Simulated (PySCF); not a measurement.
**HF beside CCSD(T) along the halogens: bonds to Tl**

HF and CCSD(T) in PySCF with def2-SVP on every atom (core potentials on I, Tl, At), for the lowest determinant that a PBE0 search found; no spin–orbit coupling.

```tsv
molecule	state (unpaired electrons)	HF Re (Å)	HF ωe (cm⁻¹)	HF De (eV)	CCSD(T) Re (Å)	CCSD(T) ωe (cm⁻¹)	CCSD(T) De (eV)
TlF	singlet (closed shell)	2.090	514	3.01	2.095	516	4.55
TlCl	singlet (closed shell)	2.544	288	3.09	2.520	302	3.88
TlBr	singlet (closed shell)	2.706	186	2.88	2.678	196	3.67
TlI	singlet (closed shell)	2.923	140	2.51	?	?	?
TlAt	singlet (closed shell)	2.999	118	2.29	2.967	126	3.07
```

Estimate the CCSD(T) values of TlI by adding the mean shift from HF to CCSD(T) of the other rows, and compare with the calculation.

The mean shifts are -2.0 pm, +8 cm⁻¹ and +0.97 eV, which give 2.903 Å, 148 cm⁻¹ and 3.48 eV. CCSD(T)/def2-SVP gives Re = 2.883 Å, ωe = 150 cm⁻¹, De = 3.23 eV.

What are the mean differences of HF from CCSD(T) over the whole series?

Re +2.4 pm, ωe -9 cm⁻¹, De -0.92 eV.

In a basis of this size CCSD(T) is itself not converged; it tends to give bonds that are too long and too weak.

Correlated steps freeze the inner cores (5 to 13 orbitals); shallow outer-core shells are correlated. Correlated levels converge slowly with the basis: in double zeta they bind strong bonds too weakly, by up to about 1 eV, and carry superposition errors of some tenths. These are scalar-relativistic numbers at best; spin–orbit coupling would shift them, the dissociation energy most. Where the molecule has an RHF reference, its open-shell atoms are computed with UHF.
